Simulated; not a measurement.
Final energies of PtO in kcal/mol relative to the state "triplet", each level at its own relaxed geometry (unnamed code in def2-TZVP with def2 ECPs; open shells unrestricted; singlets unrestricted at r2SCANh, unrestricted at CAM-B3LYP). These are local relaxations, not a global search.

A dagger marks a broken-symmetry M_S = 0 solution, which mixes the singlet with higher spin states; where it is the zero, the whole column rests on it.

The multiplicity alone is fixed; the levels may sit in different spatial states of the open shells. CCSD(T) was run as well and is left out as doubtful (T1 = 0.074).

The structure taken as zero, at CAM-B3LYP/def2-TZVP with def2 ECPs:

```xyz
2

Pt    -0.0132    -0.0188    -0.8613
O      0.0132     0.0188     0.8613
```
Charge 0, spin multiplicity 3.

```json
[
 {"state": "quintet", "ends at CAM-B3LYP as": "bonds of the start (C∞v)", "r2SCANh": "36.3", "CAM-B3LYP": "34.9"},
 {"state": "triplet", "ends at CAM-B3LYP as": "bonds of the start (C∞v)", "r2SCANh": "0.0", "CAM-B3LYP": "0.0"},
 {"state": "singlet", "ends at CAM-B3LYP as": "bonds of the start (C∞v)", "r2SCANh": "8.3†", "CAM-B3LYP": "7.7†"}
]
```

Spin–orbit coupling is left out, which matters for heavy atoms.
singlet at CAM-B3LYP: With <S²> = 1.01, this M_S = 0 solution mixes singlet and triplet and is not a pure singlet.
